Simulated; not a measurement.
Reactions of C2H7ClO2Si, SMILES `CO[Si](C)(O)Cl`.

Isolated molecules relaxed with PBE0-D4/def2-TZVP; ΔE leaves out vibrations. CBS: MP2 limit from def2 TZ/QZ plus the TZ coupled-cluster correction, frozen cores. This one scheme is used for every species. Double bonds are as drawn, so ΔE can hold a change between cis and trans. DFT in def2-TZVPP. Elements past krypton have def2 core potentials. For Br, Ge, Nb outer-core shells are correlated without core-valence functions, which leaves a few kJ/mol of doubt a bond. Scalar relativity is left out up to krypton. Each species was taken in one conformer, which may not be the lowest.

| reaction | MP2/CBS(def2) (kJ/mol) | ωB97M-V (kJ/mol) | ωB97X-V (kJ/mol) | PBE0-D4 (kJ/mol) |
| --- | --- | --- | --- | --- |
| `CO[Si](C)(O)Cl` + `C=CB(C)Cl` → `C=C[Si](O)(Cl)OC` + `CB(C)Cl` | 16 | 14 | 14 | 15 |
| `CO[Si](C)(O)Cl` + `C[O][AlH][SH]` → `C[Si](O)(S)Cl` + `C[O][AlH][O]C` | 31 | 33 | 33 | 31 |
| `CO[Si](C)(O)Cl` + methacrylic acid → methyl methacrylate + `CO[SiH](O)Cl` | 103 | 100 | 94 | 100 |
| `CO[Si](C)(O)Cl` + SiH₄ → `CO[Si](O)([SiH3])Cl` + CH₄ | 17 | 19 | 13 | 5 |
| `CO[Si](C)(O)Cl` + `C[SiH2][Al]([F])[F]` → `CO[Si](C)(O)F` + `C[SiH2][Al]([F])[Cl]` | -20 | -25 | -26 | -25 |
| `CO[Si](C)(O)Cl` + `[NH]=[Nb]([F])([F])[F]` → `C[N]=[Nb]([F])([F])[F]` + `CO[SiH](O)Cl` | 55 | 69 | 63 | 61 |
| `CO[Si](C)(O)Cl` → `C[SiH](O)Cl` + `C=O` | 237 | 229 | 230 | 234 |
| `CO[Si](C)(O)Cl` + `C/C=C(\O)Br` → `CO[Si](C)(O)Br` + `C/C=C(\O)Cl` | 6 | 6 | 6 | 5 |
| `CO[Si](C)(O)Cl` → `CO[SiH](Cl)OC` | 122 | 116 | 110 | 116 |
| `CO[Si](C)(O)Cl` + `[NH2][Ge][NH2]` → `C[Si](N)(O)Cl` + `C[O][Ge][NH2]` | 18 | 18 | 18 | 16 |

(1) Give the CCSD(T)/CBS values in the same order. (An estimate is asked.)

Largest T1 diagnostic: 0.021, for `[NH]=[Nb]([F])([F])[F]`.

Results:

(1) Computed: 15, 34, 97, 13, -25, 61, 228, 6, 115, 18 kJ/mol.

Wall-clock times of runs on species here (4 to 15 atoms): PBE0-D4/def2-TZVPP single point (27 runs), 0.25 to 14 s each on 2 to 4 threads, plus one NVIDIA H100 GPU for 7 of the runs; PBE0-D4/def2-TZVP vibrational analysis (13 runs), 1.7 s to 5.6 min each on 2 to 4 threads. They ran on various AMD EPYC, Arm Neoverse and Intel Xeon processors (where recorded). Some hosts and some GPUs were shared, and the program was a development build.
